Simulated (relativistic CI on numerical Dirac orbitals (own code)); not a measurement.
## Line list: Electric-dipole lines, Th⁵²⁺

Method of calculation: Dirac-Coulomb-Breit CI, separate exchange-only KLI orbitals for each configuration, QED by a radiative potential, unscaled Slater integrals (own radial code, finite nucleus).

Configuration list (outside the closed core [Ar] 3d10): 4s2 4p6 4d2, 4s2 4p6 4d 4f, 4s2 4p5 4d3, 4s2 4p5 4d2 4f, 4s 4p6 4d3, 4s 4p6 4d2 4f, 4s2 4p6 4f 5s, 4s2 4p6 4d 5s, 4s2 4p6 4d 5p, 4s2 4p6 4f2, 4s2 4p5 4f3, 4s 4p6 4f3, 4s2 4p6 4f 5p, 4s2 4p5 4f2 5p, 4s 4p6 4f2 5p. Double excitations out of closed p, d and f shells are left out; levels of such configurations are missing from the list, as are those of other unlisted configurations, and high levels can miss mixing partners.

```csv
λ vac (Å),Lower,Upper,A (s⁻¹),E lower (eV),E upper (eV)
23.687,4s2 4p6 4d2 3F_2 [1],4s2 4p5 4d3 3D°_1 [105],9.16e+12,0.000,523.432
23.766,4s2 4p6 4d2 3F_3 [3],4s2 4p5 4d3 1G°_4 [159],2.35e+12,51.457,573.143
23.791,4s2 4p6 4d2 3F_3 [3],4s2 4p5 4d3 3D°_2 [158],3.25e+12,51.457,572.606
23.945,4s2 4p6 4d2 3P_2 [4],4s2 4p5 4d3 3S°_1 [163],8.43e+12,56.764,574.560
23.976,4s2 4p6 4d2 3P_2 [4],4s2 4p5 4d3 1F°_3 [161],2.46e+12,56.764,573.888
24.076,4s2 4p6 4d2 1G_4 [6],4s2 4p5 4d3 1F°_3 [161],6.36e+12,58.926,573.888
24.080,4s2 4p6 4d2 3F_3 [3],4s2 4p5 4d3 3F°_3 [152],2.89e+12,51.457,566.351
24.111,4s2 4p6 4d2 1G_4 [6],4s2 4p5 4d3 1G°_4 [159],9.20e+12,58.926,573.143
24.130,4s2 4p6 4d2 3P_1 [5],4s2 4p5 4d3 3D°_2 [158],5.86e+12,58.779,572.606
24.253,4s2 4p6 4d2 3P_0 [2],4s2 4p5 4d3 3D°_1 [105],4.11e+12,12.216,523.432
24.282,4s2 4p6 4d2 3F_3 [3],4s2 4p5 4d3 3D°_2 [148],5.14e+12,51.457,562.048
24.330,4s2 4p6 4d2 3P_2 [4],4s2 4p5 4d3 3F°_3 [152],2.55e+12,56.764,566.351
24.859,4s2 4p6 4d2 3F_2 [1],4s2 4p5 4d3 3F°_2 [102],6.07e+12,0.000,498.749
25.284,4s2 4p6 4d2 3F_3 [3],4s2 4p5 4d3 3H°_4 [120],1.84e+12,51.457,541.823
25.506,4s2 4p6 4d2 3F_3 [3],4s2 4p5 4d3 5G°_3 [116],1.57e+12,51.457,537.550
25.605,4s2 4p6 4d2 1G_4 [6],4s2 4p5 4d3 3I°_5 [122],2.12e+12,58.926,543.139
35.631,4s2 4p6 4d2 3F_2 [1],4s2 4p5 4d3 3G°_3 [63],2.97e+12,0.000,347.966
35.701,4s2 4p6 4d2 3F_2 [1],4s2 4p6 4d 4f 3G°_3 [62],1.34e+12,0.000,347.283
36.316,4s2 4p6 4d2 3F_3 [3],4s2 4p6 4d 4f 3F°_3 [86],1.73e+12,51.457,392.857
36.330,4s2 4p6 4d2 3P_0 [2],4s2 4p5 4d3 3D°_1 [69],1.44e+12,12.216,353.486
36.394,4s2 4p6 4d2 3F_3 [3],4s2 4p6 4d 4f 3G°_4 [85],2.10e+12,51.457,392.131
36.521,4s2 4p6 4d2 3P_0 [2],4s2 4p6 4d 4f 3D°_1 [67],1.68e+12,12.216,351.703
36.627,4s2 4p6 4d2 3P_2 [4],4s2 4p6 4d 4f 3D°_2 [90],2.14e+12,56.764,395.264
36.652,4s2 4p6 4d2 3P_1 [5],4s2 4p6 4d 4f 3D°_1 [92],2.38e+12,58.779,397.052
36.890,4s2 4p6 4d2 3P_2 [4],4s2 4p6 4d 4f 3F°_3 [86],1.77e+12,56.764,392.857
36.990,4s2 4p6 4d2 1G_4 [6],4s2 4p6 4d 4f 1H°_5 [88],2.69e+12,58.926,394.107
37.210,4s2 4p6 4d2 1G_4 [6],4s2 4p6 4d 4f 3G°_4 [85],1.37e+12,58.926,392.131
37.681,4s2 4p6 4d2 3F_2 [1],4s2 4p6 4d 4f 3F°_2 [49],2.14e+12,0.000,329.040
37.731,4s2 4p5 4d3 3F°_3 [13],4s2 4p5 4d2 4f 3G_4 [140],1.74e+12,226.324,554.921
37.812,4s2 4p5 4d3 3F°_3 [13],4s2 4p5 4d2 4f 3G_3 [138],1.28e+12,226.324,554.217
37.969,4s2 4p5 4d3 3D°_2 [10],4s2 4p5 4d2 4f 3F_3 [125],1.04e+12,219.638,546.181
39.641,4s2 4p6 4d2 3F_4 [7],4s2 4p5 4d3 3D°_3 [99],1.24e+12,107.240,420.007
39.886,4s2 4p6 4d2 1G_4 [6],4s2 4p5 4d3 1F°_3 [77],1.86e+12,58.926,369.774
39.965,4s2 4p6 4d2 1D_2 [8],4s2 4p5 4d3 3D°_1 [100],1.88e+12,111.517,421.752
40.060,4s2 4p6 4d2 3F_4 [7],4s2 4p5 4d3 3F°_4 [98],2.42e+12,107.240,416.734
40.129,4s2 4p6 4d2 3P_2 [4],4s2 4p5 4d3 3D°_2 [76],8.38e+11,56.764,365.729
40.191,4s2 4p6 4d2 1D_2 [8],4s2 4p5 4d3 3D°_3 [99],1.24e+12,111.517,420.007
40.358,4s2 4p6 4d2 3F_4 [7],4s2 4p5 4d3 3D°_3 [96],8.77e+11,107.240,414.448
40.370,4s2 4p6 4d2 1S_0 [9],4s2 4p5 4d3 3D°_1 [101],1.92e+12,124.744,431.864
40.513,4s2 4p6 4d2 3F_3 [3],4s2 4p5 4d3 3D°_2 [73],1.01e+12,51.457,357.495
40.636,4s2 4p6 4d2 3F_3 [3],4s2 4p5 4d3 1F°_3 [72],7.07e+11,51.457,356.564
40.693,4s2 4p6 4d2 1D_2 [8],4s2 4p5 4d3 3P°_2 [97],1.81e+12,111.517,416.197
41.037,4s2 4p6 4d2 3F_4 [7],4s2 4p6 4d 4f 3G°_5 [95],1.55e+12,107.240,409.365
41.260,4s2 4p6 4d2 1G_4 [6],4s2 4p5 4d3 3F°_4 [74],1.16e+12,58.926,359.418
42.512,4s2 4p6 4d2 1G_4 [6],4s2 4p6 4d 4f 3H°_5 [66],4.04e+11,58.926,350.574
```

Terms are leading LS components. Brackets give the number of a level in order of energy, since labels repeat. The list gives strong lines, with weight on those to low levels, without lines whose two gauges differ by over a factor of 2.5, among the lowest 200 of 1718 levels, so that lines to higher ones, which can be the strongest, are missing. Levels whose partners in the same complex of configurations lie outside the list can be far off, and so can their lines. Rates are taken at the computed energies, electric ones in the length gauge.

At this charge energies of transitions that change n are usually good to better than 1 %, and those within a shell (Δn = 0) to a few per cent.

LS names give the leading component of a level, which can be under half, so a name can repeat, a term be missing and a line seem to break the LS rules.

Run time: the run behind this took 1.2 s (wall time) on one thread of Intel Xeon Platinum 8488C (Sapphire Rapids). The host was shared, so the time is rough.
